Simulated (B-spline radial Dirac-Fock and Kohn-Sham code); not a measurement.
# The L3 (2p3/2) level from Pt to Ra

Calculated with a radial atomic solver, using relaxed Dirac-Fock hole states (ΔSCF) with Breit and QED corrections and a finite nucleus. Free neutral atoms, energies in eV. No correlation. Relaxation, Breit and QED are contributions to the binding energy. "Screened" places the removed electron in the lowest shell with room, a model of an edge from the Fermi level; tabulated edges (Elam, Ravel and Sieber 2002) are for the standard state, and for monatomic gases they compare with the unscreened value. A dash: no value, or a hole state left out as unreliable.

```
 Z  element  binding  relaxation   Breit    QED  screened  tabulated edge
78       Pt  11571.7       -58.5  -30.54  -2.28   11561.3           11564
79       Au  11926.1       -59.0  -31.86  -2.44   11917.8           11919
80       Hg  12290.6       -59.0  -33.21  -2.60   12285.6           12284
81       Tl  12663.1       -59.4  -34.59  -2.79   12657.0           12658
82       Pb  13041.8       -59.6  -36.02  -2.98   13034.4           13035
83       Bi  13426.5       -59.8  -37.49  -3.17   13418.0           13419
84       Po  13817.4       -60.1  -38.99  -3.38   13807.6           13814
85       At  14214.4       -60.3  -40.53  -3.60   14203.3           14214
86       Rn  14617.6       -60.6  -42.12  -3.84   14614.0           14619
87       Fr  15031.8       -60.9  -43.75  -4.07   15027.5           15031
88       Ra  15452.3       -61.1  -45.42  -4.32   15448.8           15444
```

Q: With what power of Z do the binding energy and the Breit term grow over this range?

A: Between the end points the binding energy grows as Z^2.40 and the Breit term as Z^3.29.
